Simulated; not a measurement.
CH6AlBO, SMILES `OC[BH][AlH2]`, charge 0, multiplicity 1.

(1) Give a relaxed structure at PBE0-D4/def2-TZVP. (Estimate.)

Results:

(1) The program gave:
Z-matrix (Å, degrees):
```
C
B 1 1.553
O 1 1.414 2 114.4
H 1 1.107 2 107.2 3 124.3
H 1 1.107 2 107.4 3 -124.5
Al 2 2.126 1 125.0 3 179.8
H 2 1.203 1 116.7 3 -0.2
H 3 0.960 1 108.9 2 -180.0
H 6 1.595 2 121.3 1 91.0
H 6 1.595 2 121.3 1 -91.5
```
Point group Cs.
This is one stationary point; other conformers may exist.

Wall time of a run on this molecule: PBE0-D4/def2-TZVP vibrational analysis, 2.5 min. It ran on 2 threads of Arm Neoverse V2. Shared host; development build.
